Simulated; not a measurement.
Reactions of `[F][GaH][SH]`.

Computed with an electronic-structure code on PBE0-D4/def2-TZVP structures; ΔE is electronic, products minus reactants. CCSD(T)/CBS is the MP2 limit (def2-TZVPP, def2-QZVPP) plus CCSD(T) − MP2 in def2-TZVPP, frozen cores. Functionals use def2-TZVPP. Elements past krypton have def2 core potentials. For As, Br, Ga, In outer-core shells are correlated without core-valence functions, which leaves a few kJ/mol of doubt a bond. Scalar relativity is left out up to krypton. Each species was taken in one conformer, which may not be the lowest.

```tsv
reaction	CCSD(T)/CBS(def2) (kJ/mol)
`[F][GaH][SH]` + `C[N](C)[InH][Br]` → `C[N](C)[Ga]([F])[SH]` + `[Br][InH2]`	-17
`[F][GaH][SH]` + `C[As](C)C` → `[CH3][Ga]([F])[SH]` + `C[AsH]C`	?
`[F][GaH][SH]` + `FCC1(F)C=N1` → `F[CH2][GaH][F]` + `FC1(S)C=N1`	152
`[F][GaH][SH]` + `B1C[SiH2]1` → `[SH][GaH2]` + `F[SiH]1BC1`	?
`[F][GaH][SH]` + `C=[CH][In]([F])[Cl]` → `[F][Ga]([SH])[Cl]` + `C=[CH][InH][F]`	8
`[F][GaH][SH]` + `C=COCCCC` → `C[CH2][Ga]([F])[SH]` + `C=COCC`	-35
```

Problem. Fill in the missing values. (Estimate.)

Solution. The calculation gave: `[F][GaH][SH]` + `C[As](C)C` → `[CH3][Ga]([F])[SH]` + `C[AsH]C`: -21.1 kJ/mol; `[F][GaH][SH]` + `B1C[SiH2]1` → `[SH][GaH2]` + `F[SiH]1BC1`: -27.6 kJ/mol.

Largest T1 diagnostic: 0.015, for `C=[CH][InH][F]`.

Wall-clock times of runs on species here: PBE0-D4/def2-TZVP vibrational analysis (16 runs), 12 s to 4.8 min each. They ran on 2 to 4 threads of various AMD EPYC, Arm Neoverse and Intel Xeon processors (where recorded), plus one NVIDIA H100 GPU for one of the runs. Some shared hosts and GPUs; development build.
